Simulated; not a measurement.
Calculated with an electronic-structure code (gas phase, PBE0-D4/def2-TZVP geometries, no zero-point term in ΔE). CCSD(T)/CBS is the MP2 limit (def2-TZVPP, def2-QZVPP) plus CCSD(T) − MP2 in def2-TZVPP, frozen cores. This one scheme is used for every species. DFT in def2-TZVPP. HSE06 is defined as in plane-wave codes. Each species was taken in one conformer, which may not be the lowest.

Consider the ligand exchange at the Si–N bond: `CC[Si]N` + H–F → `CC[Si]F` + NH₃.

```json
{"level": "BLYP-D4", "ΔE (kJ/mol)": "-53.5"}
{"level": "r2SCAN0-D4", "ΔE (kJ/mol)": "-48.6"}
{"level": "HSE06-D4", "ΔE (kJ/mol)": "-44.8"}
{"level": "CAM-B3LYP-D4", "ΔE (kJ/mol)": "-56.9"}
{"level": "revPBE", "ΔE (kJ/mol)": "-54.1"}
{"level": "CAM-B3LYP", "ΔE (kJ/mol)": "-60.9"}
{"level": "HF/def2-SVP", "ΔE (kJ/mol)": "-58.9"}
{"level": "SCS-MP2/def2-TZVPP", "ΔE (kJ/mol)": "-50.1"}
```

What does CCSD(T)/CBS give? (Estimate.)

Computed: -48.2 kJ/mol. The listed levels differ from it by -5.3, -0.4, 3.4, -8.7, -5.9, -12.7, -10.7, -1.9 kJ/mol.

Largest T1 diagnostic among the species: 0.013.

The D4 term adds +7.2 kJ/mol with B3LYP and +3.9 kJ/mol with PBE0; it sums over pairs of atoms, weighted by their polarisabilities, and B3LYP, whose exchange is more repulsive, gets the larger term. Leaving LDA and LC-ωPBE aside and taking each functional with its dispersion term where it has one, the values, not all of them listed here, spread over 17.5 kJ/mol, from B97M-V to revPBE-D4. LDA lies +11.4 kJ/mol from PBE without D4. In def2-TZVPP, CCSD(T) changes the Hartree–Fock value by +18.9 kJ/mol (the triples alone add +3.4 kJ/mol) and MP2 changes it by +23.2 kJ/mol.

B3LYP here is the variant with VWN-RPA as its local correlation; programs differ in this.

CCSD(T)/CBS has its own doubt, a few kJ/mol and more with outer-core shells, so smaller differences from it don't rank the levels.

Wall-clock times of runs on species here (2 to 11 atoms): LC-wPBE/def2-TZVPP single point, 0.75 s; PBE0-D4/def2-TZVPP single point (4 runs), 0.15 to 4.4 s each; PBE-D4/def2-TZVPP single point (4 runs), 0.2 to 3.9 s each; B97M-V/def2-TZVPP single point (4 runs), 0.45 to 10 s each; PBE0-D4/def2-TZVP relaxation (4 runs), 0.76 to 46 s each; PBE0-D4/def2-TZVP vibrational analysis (4 runs), 1.2 s to 4.2 min each. They ran on 2 threads of AMD EPYC 7R13 (where recorded). Some hosts were shared, so the times are rough. The program was a development build.
